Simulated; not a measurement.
`BC1C=N1` + `N=C(O)Cl` → `BOC(=N)Cl` + `C1=NC1` at 400 K and 1 bar (ligand exchange at a B–C bond).

Calculated with an electronic-structure code (gas phase, PBE0-D4/def2-TZVP geometries, no zero-point term in ΔE). CBS: MP2 limit from def2 TZ/QZ plus the TZ coupled-cluster correction, frozen cores. Each species was taken in one conformer, which may not be the lowest.

```json
{"species": "`BC1C=N1`", "CCSD(T)/CBS energy (Eh)": "-157.89968", "H − E (kJ/mol)": "169.1", "S (J/(mol·K))": "301.8"}
{"species": "`N=C(O)Cl`", "CCSD(T)/CBS energy (Eh)": "-628.89533", "H − E (kJ/mol)": "117.9", "S (J/(mol·K))": "301.0"}
{"species": "`BOC(=N)Cl`", "CCSD(T)/CBS energy (Eh)": "-654.30551", "H − E (kJ/mol)": "153.1", "S (J/(mol·K))": "343.1"}
{"species": "`C1=NC1`", "CCSD(T)/CBS energy (Eh)": "-132.51911", "H − E (kJ/mol)": "134.8", "S (J/(mol·K))": "260.4"}
```

H − E and S are ideal-gas, rigid-rotor, harmonic terms from PBE0-D4/def2-TZVP, for one conformer and one mirror image of each species. 1 Eh = 2625.50 kJ/mol, R = 8.31446 J/(mol·K).

Task: By hand: ΔE, ΔH, ΔS and ΔG.

Result: ΔE = (-654.30551) + (-132.51911) − (-157.89968) − (-628.89533) = -0.02961 Eh = -77.7 kJ/mol. Δ(H − E) = 153.1 + 134.8 − 169.1 − 117.9 = 0.9, so ΔH = -76.8 kJ/mol. ΔS = 343.1 + 260.4 − 301.8 − 301.0 = 0.7 J/(mol·K). ΔG = -76.8 − 400 × (0.7)/1000 = -77.1 kJ/mol.

Task: By hand: the equilibrium constant, and the temperature at which ΔG would vanish if ΔH and ΔS stayed fixed.

Result: log₁₀ K = −ΔG/(RT ln 10) = 10.1. ΔH and −TΔS have one sign here, so there is no such temperature. One of them is within its doubt of zero, so this could turn.

The number of gas molecules stays the same, so ΔS is small and ΔH decides. A doubt of 5 kJ/mol in ΔE shifts log₁₀ K by 0.7 here. Other conformers and mirror images would add mixing entropy, several J/(mol·K) or more a flexible species. These are equilibria of isolated gas molecules and say nothing of rates. Largest T1 diagnostic: 0.014 (customary marks: 0.02 for closed shells, 0.045 for open ones).

Wall times of runs on species here (6 to 8 atoms): PBE0-D4/def2-TZVP relaxation (4 runs), 7 to 73 s each; PBE0-D4/def2-TZVP vibrational analysis (4 runs), 30 s to 3.9 min each. They ran on 2 threads of Arm Neoverse N1 or Arm Neoverse V1. The hosts were shared, so the times are rough. The program was a development build.
